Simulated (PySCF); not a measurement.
**Working out the ionisation energy of Tc**

Tc [Kr] 4d5 5s2 (6S) → Tc⁺ [Kr] 4d5 5s1 (7S). Calculation: PySCF 2.14, in ANO-RCC-VTZP; the spin-free X2C one-electron Hamiltonian (Gaussian nucleus). Frozen: [Ar] 3d10. Energies in hartree (1 hartree = 27.21139 eV):

| part | Tc (lower) | Tc⁺ (upper) |
| --- | --- | --- |
| UHF | -4282.923430 | -4282.719657 |
| CCSD correlation | -0.434718 | -0.387572 |
| (T) | -0.014805 | -0.009705 |

Task: What does Hartree-Fock give?

Result: (-4282.719657) − (-4282.923430) = 0.203773 hartree = 5.545 eV.

Task: What do CCSD and CCSD(T) give?

Result: The CCSD correlation energies differ by 0.047146 hartree = 1.283 eV and the triples by 0.005100 hartree = 0.139 eV, so CCSD gives 6.828 eV and CCSD(T) 6.967 eV.

Measured between the centres of the two terms (NIST): 7.119 eV, so CCSD(T) (valence and next inner shell) is off by -0.152 eV.

What remains against the reference includes basis incompleteness, the frozen core and higher excitations.

Of two of the runs behind this (PySCF), the shorter took 11 s of wall time and the longer 14 s, on one thread of Arm Neoverse V1. The hosts were shared with other jobs, which can slow a run. Work shared with other runs, such as the integrals, isn't counted.
